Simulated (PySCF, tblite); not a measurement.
Isomers of C6H11ClOSi, one GFN2-xTB conformer each. Single-point energies are computed at PBE0/pcSseg-1 (PySCF, gas phase, no added dispersion term), electronic only.

Question: Rank them by PBE0/pcSseg-1 energy, lowest first (kJ/mol).
A. `[CH3:1][C:2]#[C:3][Si@@H:4]([Cl:5])[C@H:6]([CH3:7])[O:8][CH3:9]` with C3–Si4–C6–C7 -64°, Si4–C6–O8–C9 -167°
B. `[CH3:1][CH2:2]/[C:3]([C:4](=[O:5])[Cl:6])=[C:7](\[CH3:8])[SiH3:9]` with C1–C2–C3–C4 86°, C2–C3–C4–O5 180°
C. `[CH2:1]=[CH:2][CH2:3][Si@@H:4]([OH:5])[C@H:6]([Cl:7])[CH:8]=[CH2:9]` with C1–C2–C3–Si4 107°, C2–C3–Si4–O5 177°, C3–Si4–O5–H 73°, C3–Si4–C6–Cl7 -66°, Si4–C6–C8–C9 -112°

Answer: C (0.0), A (47.3), B (48.6).

As drawn, the lowest has an O–H bond and an Si–O bond, which the highest lacks; the highest has a C=O bond, which the lowest lacks. Neighbours about 10 kJ/mol apart or less (CC#C[Si@@H](Cl)[C@H](C)OC and CC/C(C(=O)Cl)=C(\C)[SiH3]) can change places with a better method, another conformer or zero-point energy. GFN2-xTB itself gives, in the same order: 39.0, 51.4, 0.0. GFN2-xTB puts CC/C(C(=O)Cl)=C(\C)[SiH3] lowest instead; measured from each level's own lowest isomer, the values differ by up to 48.6 kJ/mol (CC/C(C(=O)Cl)=C(\C)[SiH3]: 0.0 against 48.6).

Q: Which frontier levels, dipoles and rotational constants go with these structures?

A: 
| SMILES | HOMO (eV, PBE0/pcSseg-1) | LUMO (eV) | dipole (D) | A, B, C (MHz) |
| --- | --- | --- | --- | --- |
| C=CC[Si@@H](O)[C@H](Cl)C=C | -7.11 | -0.38 | 0.70 | 1292, 785.5, 725.4 |
| CC#C[Si@@H](Cl)[C@H](C)OC | -7.36 | -0.07 | 3.43 | 1560, 624.2, 508.2 |
| CC/C(C(=O)Cl)=C(\C)[SiH3] | -7.96 | -2.26 | 3.40 | 1493, 943.8, 615.6 |

Q: What happens when harmonic zero-point energies from GFN2-xTB frequencies are added?

A: 
```json
{"SMILES": "C=CC[Si@@H](O)[C@H](Cl)C=C", "ZPE (kJ/mol)": "396.4", "electronic (kJ/mol)": "0.0", "with ZPE (kJ/mol)": "0.0"}
{"SMILES": "CC#C[Si@@H](Cl)[C@H](C)OC", "ZPE (kJ/mol)": "399.3", "electronic (kJ/mol)": "47.3", "with ZPE (kJ/mol)": "50.2"}
{"SMILES": "CC/C(C(=O)Cl)=C(\\C)[SiH3]", "ZPE (kJ/mol)": "393.4", "electronic (kJ/mol)": "48.6", "with ZPE (kJ/mol)": "45.6"}
```

The zero-point energies span 5.9 kJ/mol. The lowest isomer stays, but the order above it changes.

Wall time of the runs with 20 atoms in the input, where recorded: PBE0/pcSseg-1 NMR shielding in PySCF (3 runs), 32 to 65 s each. They ran on one thread of Arm Neoverse V1 (where recorded). Some hosts were shared, so the times are rough.
